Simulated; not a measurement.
Relaxed structures of C2H6BN, singlet (PBE0-D4/def2-TZVP; forces vanish, vibrations not checked; lower isomers may exist, and structures with a doubtful reference or unclear bonds are left out; Å). Program: an electronic-structure code. Basis: def2-TZVPP. Cores are frozen in the correlated methods.

Question: Rank them by CCSD(T) energy, lowest first, and give each one's height above the lowest. Links in brackets join atoms within 1.22 times the sum of their covalent radii (1.1 for two metals). (To be estimated.)
A.
C₂H₆BN ([NH3][C]1[BH][CH2]1)
```
10
angstrom
B -0.5830 0.0603 -1.3188
C -0.0621 0.4658 -0.1033
C 0.0328 -0.9930 -0.2110
N 0.3354 1.4179 0.9209
H -1.0847 0.1706 -2.3877
H -0.1337 1.2452 1.8171
H 0.9987 -1.4798 -0.4004
H -0.6413 -1.6423 0.3629
H 1.3440 1.3895 1.1089
H 0.0996 2.3645 0.6214
```
B.
C₂H₆BN ([CH3][C]1[BH2][NH]1)
```
10
angstrom
B -1.1099 0.8107 -0.8633
C -0.1778 -0.1929 -0.0869
C 0.3177 -1.4684 0.4451
N 0.2475 0.9929 0.0025
H -0.9829 0.9111 -2.0535
H -0.4628 -1.9266 1.0585
H 1.2323 -1.3591 1.0339
H 0.4949 -2.1565 -0.3859
H 1.0568 1.3829 0.4734
H -2.1184 1.1885 -0.3313
```
C.
C₂H₆BN ([BH][C]([CH3])[NH2])
```
10
angstrom
B -0.8409 0.3989 -1.3359
C -0.1354 0.3144 -0.1389
C 0.1070 -1.1182 0.2657
N 0.3154 1.2597 0.7960
H -1.5071 0.3534 -2.3024
H -0.3500 -1.3153 1.2413
H 1.1828 -1.3227 0.3373
H -0.3072 -1.8316 -0.4528
H 1.2480 1.0512 1.1309
H 0.2873 2.2102 0.4589
```

Answer: By the calculation: B (0.000 eV), C (1.037 eV), A (2.431 eV). Heights count from the lowest.

T1 diagnostic: at most 0.014.

For scale, one of the runs: CCSD(T)/def2-TZVPP, 208 basis functions, launched by `dft run in.yaml --threads 2 --pin off --events-out ev --progress --plain --max-ram 4352MiB`. Hardware: 2 CPU threads of an Arm Neoverse V1, shared host. Wall time 84 s; peak host memory 2.9 GiB.
